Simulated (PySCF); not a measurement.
The vertical singlet excitations below were computed for one of the candidates. Level of theory: TDDFT PBE0/def2-SVPD, vertical, gas phase, core orbitals frozen in the response in PySCF. Geometries: GFN2-xTB, one conformer each.

| state | E (eV) | f | main configurations (H = HOMO, L = LUMO) |
| --- | --- | --- | --- |
| S1 | 4.39 | 0.0059 | H-1→L (89%) |
| S2 | 5.10 | 0.051 | H→L (90%) |
| S3 | 5.44 | 0.027 | H-3→L (57%), H-2→L (30%) |
| S4 | 5.94 | 0.047 | H→L+1 (56%), H-2→L (17%), H-3→L (12%) |
| S5 | 6.05 | 0.067 | H-2→L (43%), H→L+1 (28%), H-3→L (19%) |
| S6 | 6.90 | 0.033 | H-4→L (83%) |

Question: Which candidate is it?
A. `N#CC1=CC/1=C/NC=O`
B. `CC(=O)O[C@H]1C=C1C(=O)O`
C. `N#Cc1cc(O)ccn1`

Answer: B. Its S1 lies at 4.39 eV; the nearest of the others has S1 at 4.66 eV. S1 is HOMO-1→LUMO (89%). Löwdin shares by element: HOMO oxygen 50% or more, carbon 23% or more (atoms not listed hold the other 27%); LUMO carbon 66% or more, oxygen 15% or more (atoms not listed hold the other 18%). At the same level the other candidates give, for their lowest levels:
- `N#Cc1cc(O)ccn1`: 4.66 eV (f 0.000); 5.19 eV (f 0.012); 5.40 eV (f 0.003); 5.67 eV (f 0.186); 6.39 eV (f 0.000); T1 3.82 eV; HOMO -8.12, LUMO -1.96 eV
- `N#CC1=CC/1=C/NC=O`: 2.75 eV (f 0.067); 4.31 eV (f 0.000); 4.68 eV (f 0.000); 5.13 eV (f 0.000); 5.43 eV (f 0.000); T1 1.82 eV; HOMO -6.37, LUMO -2.76 eV

The values belong to the conformer `[CH3:1][C:2](=[O:3])[O:4][C@H:5]1[CH:6]=[C:7]1[C:8](=[O:9])[OH:10]`: C1–C2–O4–C5 180°, C2–O4–C5–C6 153°, C6–C7–C8–O9 -25°, H–O10–C8–C7 180°.
Triplets come from the Tamm–Dancoff approximation.

Cost: 3 timed runs behind this (TDDFT PBE0/def2-SVPD; inputs of 13 to 16 atoms) took 43 s to 1.9 min of wall time each, on one thread of Arm Neoverse N1 or Arm Neoverse V1. The hosts were shared, so the times are rough.
